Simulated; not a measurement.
Values are calculated unless marked as measured or tabulated.
All-electron atom: the thulium ion Tm3+ in [Xe] 4f11 5f1 (not the ground configuration).

Code: a radial shooting solver on a logarithmic mesh with Libxc functionals. Model: scalar-relativistic Kohn-Sham, exchange-only LDA, spin-unpolarised, spherical densities, finite nucleus; Fermi nuclear charge, rms radius 5.2256 fm.

Energy parts (eV):
| part | energy |
|---|---|
| total | -368656.03 |
| kinetic | 400682.99 |
| electron-nucleus | -903502.32 |
| Hartree | 141453.43 |
| exchange | -7290.13 |

Orbitals (lengths in bohr, moments of r in powers of bohr; <r^-3> diverges for s and p1/2):
orbital	occ.	eigenvalue (eV)	<r^-3>	<r^2>
1s	2	-59267.18	-	0.0005493
2s	2	-10039.63	-	0.008528
2p	6	-8874.922	15110	0.006950
3s	2	-2293.395	-	0.05593
3p	6	-1940.594	3274	0.05635
3d	10	-1503.540	432.8	0.04692
4s	2	-489.0402	-	0.2792
4p	6	-372.7246	748.7	0.3163
4d	10	-218.0542	83.62	0.3745
4f	11	-47.9828	12.79	0.6487
5s	2	-92.7914	-	1.573
5p	6	-64.0460	108.4	2.113
5f	1	-11.1154	0.2495	20.55

The highest occupied level is 5f at -11.115 eV. The electron density at the nucleus is 9.982e+05 e/bohr^3 (large components only).

The run behind this took 0.13 s (wall time) on one thread (processor not recorded).
